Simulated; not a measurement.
Problem. Species: At50+. Configuration: [Ar] 3d10 4s2 4p5. Calculated with a radial shooting solver on a logarithmic mesh with Libxc functionals: scalar-relativistic Kohn-Sham, BLYP, spin-polarised, spherical densities, point nucleus; open shells are filled with parallel spins first (spin-orbit coupling, left out, can overturn this in heavy ions). Some entries of the table are withheld. Estimate them.

| orbital | occ. | eigenvalue (Ry) | <1/r> (bohr^-1) | <r^2> (bohr^2) |
|---|---|---|---|---|
| 1s up | 1 | -7247.370 | 107.4 | 0.0003248 |
| 1s down | 1 | -7247.276 | 107.4 | 0.0003247 |
| 2s up | 1 | -1472.499 | 25.28 | 0.004893 |
| 2s down | 1 | -1472.448 | 25.28 | 0.004893 |
| 2p up | 3 | -1281.207 | 21.88 | 0.004223 |
| 2p down | 3 | -1281.129 | 21.88 | 0.004223 |
| 3s up | 1 | -497.9886 | 9.498 | 0.03058 |
| 3s down | 1 | -497.9108 | 9.498 | 0.03058 |
| 3p up | 3 | -443.3563 | 8.532 | 0.03168 |
| 3p down | 3 | -443.2684 | 8.532 | 0.03167 |
| 3d up | 5 | -392.1855 | 7.981 | 0.02593 |
| 3d down | 5 | -392.1031 | 7.982 | 0.02592 |
| 4s up | 1 | -236.3616 | 4.607 | 0.1202 |
| 4s down | 1 | -235.9957 | 4.608 | 0.1202 |
| 4p up | 3 | -215.9847 | 4.233 | 0.1299 |
| 4p down | 2 | -215.6173 | 4.233 | 0.1299 |
| 4d up | 0 | (1) | 3.967 | 0.1282 |
| 4d down | 0 | (2) | 3.969 | 0.1282 |
| 5s up | 0 | -137.8167 | 2.673 | 0.3467 |
| 5s down | 0 | -137.6335 | 2.670 | 0.3474 |

Solution. 
(1) 4d up eigenvalue (Ry): -195.6973
(2) 4d down eigenvalue (Ry): -195.3506

The calculation behind this took 0.15 s on one thread (processor not recorded).
